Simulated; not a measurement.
A set of 12 reactions (ligand exchange), with CCSD(T)/CBS values in kJ/mol:

```csv
reaction,ΔE
`FB(F)I` + `CC(=O)O` → `CC(=O)OB(F)F` + HI,-40.1
`C[SiH2]N[SiH2]F` + `N[SiH2][SiH3]` → `F[SiH2]N[SiH2][SiH3]` + `C[SiH2]N`,2.6
`C[Si](N)(O)F` + CH₃OH → `CO[Si](C)(O)F` + NH₃,-50.4
`NC([SiH3])[SiH2]Cl` + `[CH3][Al]([OH])[OH]` → `[CH3][Al]([OH])[O][SiH3]` + `NC[SiH2]Cl`,-118.3
`[AlH2][S][AlH2]` + HCl → `[AlH2][Cl]` + `[AlH2][SH]`,-43.2
`N[SiH](F)CO` + `N[SiH](N)Cl` → `N[Si@H](F)N[Si@@H](N)Cl` + CH₃OH,-87.7
`C[Si](N)(O)F` + `O[SiH3]` → `C[Si](N)(O)O[SiH3]` + H–F,23.9
`F[Si]F` + H₂S → `F[Si]S` + H–F,89.2
`[SiH3][AsH2]` + `[OH][In]([F])[SH]` → `[F][In]([SH])[O][SiH3]` + `[AsH3]`,-69.8
`[AlH2]/[CH]=C/Cl` + `O[SiH2]O` → `O[SiH2][O][AlH2]` + `C=CCl`,-142.5
`CO[SiH2]OC` + `O[SiH3]` → `CO[SiH2]O[SiH3]` + CH₃OH,-17.8
`OC(O)C[SiH3]` + `[OH][Al]([OH])[F]` → `[OH][Al]([F])[O][SiH3]` + `CC(O)O`,-114.8
```

Isolated molecules relaxed with PBE0-D4/def2-TZVP; ΔE leaves out vibrations. CBS: MP2 limit from def2 TZ/QZ plus the TZ coupled-cluster correction, frozen cores. Small cases extrapolate CCSD(T) itself. DFT in def2-TZVPP. B3LYP here is the variant with VWN-RPA as its local correlation; programs differ in this. def2 core potentials past Kr. For As, I, In outer-core shells are correlated without core-valence functions, which leaves a few kJ/mol of doubt a bond. Scalar relativity is left out up to krypton. One conformer a species, not always the lowest.

Problem. Give the mean, mean absolute and largest difference (level minus CCSD(T)/CBS, kJ/mol) for: r2SCAN-D4, B3LYP-D4, ωB97X-V, B2PLYP, PBE, r2SCAN, HF/def2-TZVPP, SCS-MP2/def2-TZVPP, CCSD/def2-TZVPP, CCSD(T)/def2-TZVPP, HF/def2-QZVPP, HF/CBS(def2), MP2/CBS(def2), CCSD/CBS(def2). (An estimate is asked.)

Solution. The program gave:
| level | mean | mean absolute | largest |
| --- | --- | --- | --- |
| r2SCAN-D4 | 1.8 | 2.8 | 7.3 |
| B3LYP-D4 | -0.7 | 1.6 | -4.0 |
| ωB97X-V | 1.4 | 2.3 | 6.7 |
| B2PLYP | -0.6 | 3.9 | 9.4 |
| PBE | 8.7 | 10.5 | 23.5 |
| r2SCAN | 2.1 | 3.1 | 9.9 |
| HF/def2-TZVPP | -10.7 | 16.1 | -37.4 |
| SCS-MP2/def2-TZVPP | -2.2 | 3.7 | -8.7 |
| CCSD/def2-TZVPP | -2.1 | 3.7 | -7.9 |
| CCSD(T)/def2-TZVPP | -0.6 | 1.3 | -4.4 |
| HF/def2-QZVPP | -11.5 | 17.3 | -39.5 |
| HF/CBS(def2) | -11.6 | 17.5 | -39.8 |
| MP2/CBS(def2) | 0.4 | 1.7 | 8.8 |
| CCSD/CBS(def2) | -1.5 | 2.7 | -5.8 |

The largest T1 diagnostic in the set is 0.016, for `[OH][In]([F])[SH]` (customary mark 0.02).

CCSD(T)/CBS is a level of theory with its own doubt, and the functionals carry their triple-zeta basis error, so these figures describe this set and don't rank the functionals.

Wall-clock times of runs on species here (2 to 15 atoms): PBE0-D4/def2-TZVPP single point (43 runs), 0.15 to 9 s each on 2 to 4 threads, plus one NVIDIA H100 GPU for 3 of the runs; wB97X-V/def2-TZVPP single point (43 runs), 0.4 to 46 s each on 2 to 4 threads, plus one NVIDIA H100 GPU for 3 of the runs; MP2/def2-QZVPP single point (28 runs), 3.9 to 49 s each on 2 to 4 threads, plus one NVIDIA H100 GPU for 3 of the runs; PBE0-D4/def2-TZVP vibrational analysis (35 runs), 1.2 s to 4.4 min each on 2 to 4 threads. They ran on various AMD EPYC, Arm Neoverse and Intel Xeon processors (where recorded). Some hosts and some GPUs were shared, and the program was a development build.
